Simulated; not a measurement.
```yaml
crystal:
  periodic: [false, false, false]
  atoms:
    - {symbol: S, position_ang: [-0.675204, 0.269788, 1.089631]}
    - {symbol: Sn, position_ang: [-0.831511, -0.316165, -0.598137]}
    - {symbol: B, position_ang: [0.277981, 0.442083, 0.217509]}
    - {symbol: C, position_ang: [0.630242, -0.341507, -0.236630]}
    - {symbol: H, position_ang: [-0.436166, -0.625230, 1.330810]}
    - {symbol: H, position_ang: [-0.985899, 0.714542, -0.996667]}
    - {symbol: H, position_ang: [0.492346, 1.242541, 0.096182]}
    - {symbol: H, position_ang: [0.531990, -1.095915, 0.030562]}
    - {symbol: H, position_ang: [1.134456, -0.331955, -0.842355]}
basis:
  gaussian: {orbitals: def2-SVPD}
hamiltonian: {xc: {name: B2PLYP}}
accuracy: high
```

```sh
$ dft run in.yaml --threads 4 --pin off --events-out ev --progress --plain --max-ram 10444MiB
```

Shortened log:

```
Functional definition: B2PLYP
2731 factors; integrals over basis functions are off by at most 3.7e-9 eV
mean field evaluation 1: about -18350.3955 eV, gradient 1.1e2 eV
mean field evaluation 2: about -18351.6708 eV, gradient 1.1e2 eV
mean field evaluation 4: about -18376.3184 eV, gradient 8.2e0 eV
mean field evaluation 8: about -18376.6626 eV, gradient 8.6e-1 eV
mean field evaluation 16: about -18376.6657 eV, gradient 4.4e-4 eV
mean field -18376.66567800 eV, -675.3300075151 hartree, gradient 6.3e-8 eV, S^2 0.000000; 0 other end points of the search recorded, 0 dependent functions left out
11 core orbitals not correlated: weight in the atoms' cores, before any rotation towards them, 0.998 or more for the frozen orbitals, at most 0.002 for the correlated occupied ones
reference -18376.66570077 eV, -675.3300083519 hartree; 16, 16 occupied and 112, 112 virtual orbitals, 2731 factors
second order -18.00266638 eV of doubles, -0.00000000 eV of singles
Total energy: -18381.52642069 eV, -675.5086365144 hartree
```

In this input the geometry is squeezed to about two thirds of its size. The run converged. The result belongs to that input, not to the molecule as meant.
